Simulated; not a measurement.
Starting geometry of a relaxation: H8O3Si3 (intended: SMILES O[SiH](O)O[SiH2][SiH3]), all coordinates scaled by 1.20.

```xyz
14

O     -2.5914    -1.8166     1.1010
Si    -2.2973     0.2054     0.8154
O     -2.9439     0.7611    -1.0631
O     -0.3041     0.6976     1.0784
Si     0.7710    -0.3270    -0.3591
Si     3.3604     0.3186    -0.1331
H     -2.6075    -2.2827     0.0079
H     -3.2483     1.0806     2.0165
H     -2.7478     1.9320    -1.1133
H      0.2237     0.1195    -1.9776
H      0.6065    -2.0690    -0.1232
H      3.9356    -0.1245     1.4750
H      3.5528     2.0564    -0.3706
H      4.2905    -0.5514    -1.3542
```
Charge 0, spin multiplicity 1.

The numbers are results of PBE0/def2-TZVP, restricted, not measurements.

After 76 energy evaluations the energy has fallen by 255.1 kcal/mol and the intended bonds are there. Against the start: Newly counted as bonds: O1–H7 (1.19 → 0.96 Å), Si2–H8 (1.76 → 1.47 Å), O3–H9 (1.19 → 0.96 Å), Si5–Si6 (2.68 → 2.35 Å), Si5–H10 (1.77 → 1.49 Å), Si5–H11 (1.77 → 1.49 Å), Si6–H12 (1.76 → 1.49 Å), Si6–H13 (1.76 → 1.49 Å), Si6–H14 (1.76 → 1.49 Å). The end point (C1): very flat minimum (lowest mode 17 cm⁻¹; its symmetry is not resolved).

Final geometry:
```xyz
14

O     -2.0115    -1.1451     1.3495
Si    -1.6797     0.2476     0.5749
O     -3.0756     0.8391    -0.0356
O     -0.6388     0.0633    -0.6652
Si     0.8385    -0.4733    -1.1454
Si     2.5633     0.2860     0.2549
H     -2.6669    -1.7281     0.9628
H     -1.0676     1.1324     1.5817
H     -3.0174     1.3770    -0.8261
H      1.0614     0.0211    -2.5306
H      0.8418    -1.9621    -1.1823
H      2.3783    -0.2069     1.6465
H      2.6119     1.7732     0.2790
H      3.8625    -0.2242    -0.2641
```

Bonds are judged by distance (1.2 times the sum of covalent radii, 1.32 for bridging hydrogen, 1.5 where pieces are held stiffly; atoms across a flat four-ring of two O, N, S or halogen bridges, and doubly bridged s-block atoms, are not joined).
